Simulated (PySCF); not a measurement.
Electric field gradients of ZrCl4(en), C$_{2}$H$_{8}$Cl$_{4}$N$_{2}$Zr

Geometry:
| atom | x (Å) | y (Å) | z (Å) |
| --- | --- | --- | --- |
| Zr1 | -1.286 | -1.284 | 0.011 |
| Cl2 | -0.908 | -0.899 | 2.380 |
| Cl3 | -0.914 | -0.920 | -2.361 |
| N4 | 1.082 | -0.890 | 0.006 |
| C5 | 1.442 | 0.487 | -0.349 |
| C6 | 0.491 | 1.446 | 0.338 |
| N7 | -0.889 | 1.083 | 0.001 |
| H8 | 1.385 | -1.115 | 0.956 |
| H9 | 1.525 | -1.559 | -0.623 |
| H10 | 2.485 | 0.729 | -0.083 |
| H11 | 1.344 | 0.580 | -1.442 |
| H12 | 0.596 | 1.361 | 1.430 |
| H13 | 0.731 | 2.485 | 0.057 |
| H14 | -1.130 | 1.382 | -0.946 |
| H15 | -1.553 | 1.521 | 0.640 |
| Cl16 | -3.606 | -0.796 | 0.016 |
| Cl17 | -0.823 | -3.609 | 0.030 |

Calculated values (PySCF 2.14 with density-fitted X2C routines): field gradients with picture change, PBE0/pcSseg-1 (x2c-TZVPall-2c with s functions decontracted on Zr, pcSseg-1 with s functions decontracted on Cl), spin–orbit X2C-1e with SNSO screening, gas phase, Gaussian nuclear model, structure from PBE0-D3(BJ)/def2-SVP.

Quadrupole moments (barn): 91Zr -0.176, 35Cl -0.08165, 14N 0.02044. Density functionals give field gradients at transition metals only roughly, most of all for d10 centres.

(1) Give Vzz, the asymmetry η and eQq/h.

(2) Where would the pure NQR of 35Cl at Cl2/Cl3 lie?

(3) What do the heavy atoms' gradients become without picture change?

Answers

(1) 
```tsv
nucleus	atoms	Vzz (au)	η	eQq/h (MHz)
91Zr	Zr1	0.497	0.62	-20.6
35Cl	Cl2/Cl3	0.708	0.05	-13.59
35Cl	Cl16/Cl17	0.502	0.46	-9.64
14N	N4/N7	-0.735	0.26	-3.53
```

(2) I = 3/2: ν = ½|eQq/h|(1 + η²/3)^½ = 7 MHz, an estimate for the free molecule; solids mostly lie some per cent lower.

(3) 
```tsv
atoms	with picture change	without
Zr1	0.497	0.512
```

Vzz in au. Without picture change the untransformed operator acts on decoupled orbitals, whose amplitude near the nucleus is too large.

Time and hardware: the PySCF run behind this (17 atoms in its input) took 16 min of wall time on one thread of Arm Neoverse V1, with a peak memory of 2.5 GiB. The host was shared with other jobs, which can slow a run.
